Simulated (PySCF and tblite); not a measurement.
Results of a calculation; reference values are marked as such.
C5H4O3, numbered as in [O:1]=[C:2]([OH:3])[c:4]1[cH:5][cH:6][cH:7][o:8]1.

Conformers came from 90 starts (ETKDG and KDG, MMFF94s, GFN2-xTB); geometries are PBE0-D3(BJ)/def2-SVP. Free energies are CAM-B3LYP-D3(BJ)/def2-TZVP (IEF-PCM, chloroform) single points with GFN2-xTB rigid-rotor and vibrational terms (modes under about 100 cm⁻¹ blended into free rotors). Symmetry numbers and mirror images are counted. Conformers within 3 kcal/mol (GFN2-xTB free energy) were kept, 8 at most. Couplings: B3LYP/pcSseg-1 with pcJ-1 on H (gas phase; spin-dipole term only for pairs with B, N, F, Si or P). Couplings are for ¹H. Run with PySCF (density fitting) and tblite.

Torsions listed: O1–C2–O3–H3, O3–C2–C4–O8.

```json
{"conformer": "1", "shape": "0°, 180°", "weight %": "54.1"}
{"conformer": "2", "shape": "0°, 0°", "weight %": "45.9"}
```

Q: Give the couplings in each conformer and the averages at 298.15 K (pairs that fast motion interchanges averaged).

A: 
```csv
coupling,pairs,1,2,average (Hz)
"³J(H5,H6)",1,3.9,3.9,3.9
"³J(H6,H7)",1,2.0,2.0,2.0
```

Only couplings over up to 3 bonds are listed; longer-range ones, if any, are left out.

Timing: the run behind this (12 atoms in its input) took 1.7 min (wall time) on one thread of Arm Neoverse V1. The host was shared, so the time is rough.
